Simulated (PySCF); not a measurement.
Precursor series Zr CH3-H. Gas-phase values, no solvent. One relaxed conformer stands for each flexible species; it need not be the lowest.

The numbers are results of B3LYP-D3(BJ)/def2-TZVP // PBE-D3(BJ)/def2-SVP (PySCF), not measurements. B3LYP has the VWN-RPA correlation part, as in Gaussian. 

```tsv
species	LUMO (eV)	mean distance from the central atom to its bonded neighbours (Å)	coordination number
0 of 4 CH3 replaced by H ([Zr(CH3)4])	-1.02	2.221	4
1 of 4 CH3 replaced by H	-1.36	2.123	4
2 of 4 CH3 replaced by H ([Zr(CH3)2(H)2])	-1.87	2.031	4
4 of 4 CH3 replaced by H ([Zr(H)4])	-2.76	1.854	4
```
